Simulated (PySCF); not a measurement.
# 17O chemical shifts

[PySCF 2.14: geometry: GFN2-xTB; GIAO PBE0/pcSseg-1 shieldings; fast rotation and ring inversion assumed for equivalent nuclei; one conformer; isolated molecule; relativity neglected]

Shieldings were converted by a linear fit to measured shifts: 17O: δ = 266.70 − 0.911σ (rms 10.7 ppm, 155 shifts, 12.2 ppm with the 3 outliers that the fit left out vs liquid water, solution or neat liquid). Occasional misses reach two or three times the rms, and more in compound classes unlike the fitted ones.

Q: Give the 17O shifts of `C=CC[C@H](CC)OC`, `C=C[C@@H](O[SiH3])O[SiH2]C#N`, `C[C@@H]1CCCOCC1`, `FC(F)[C@@]1([SiH3])C=CO[SiH2]1`, `C=CO[Si@](O)([SiH3])OC=O`.

A: 
```
                                                     compound                                   environment  δ (ppm)
                                              C=CC[C@H](CC)OC                                  ether oxygen     -9.8
[CH2:1]=[CH:2][C@@H:3]([O:4][SiH3:5])[O:6][SiH2:7][C:8]#[N:9]                    O6: oxygen bonded to C, Si     41.0
[CH2:1]=[CH:2][C@@H:3]([O:4][SiH3:5])[O:6][SiH2:7][C:8]#[N:9]                    O4: oxygen bonded to C, Si     31.8
                                              C[C@@H]1CCCOCC1                                  ether oxygen      0.9
                               FC(F)[C@@]1([SiH3])C=CO[SiH2]1  oxygen bonded to C, Si, in a 5-membered ring     65.4
[CH2:1]=[CH:2][O:3][Si@:4]([OH:5])([SiH3:6])[O:7][CH:8]=[O:9]                           O9: carbonyl oxygen    363.9
[CH2:1]=[CH:2][O:3][Si@:4]([OH:5])([SiH3:6])[O:7][CH:8]=[O:9]                    O7: oxygen bonded to C, Si    186.4
[CH2:1]=[CH:2][O:3][Si@:4]([OH:5])([SiH3:6])[O:7][CH:8]=[O:9]                    O3: oxygen bonded to C, Si    108.1
[CH2:1]=[CH:2][O:3][Si@:4]([OH:5])([SiH3:6])[O:7][CH:8]=[O:9]                    O5: oxygen bonded to Si, H     23.4
```

Time and hardware: 5 timed runs behind this (PBE0/pcSseg-1 NMR shielding; inputs of 17 to 22 atoms) took 37 to 93 s of wall time each (median 74 s), on one thread of Arm Neoverse N1 or Arm Neoverse V1 (where recorded). Some hosts were shared with other jobs, which can slow a run.
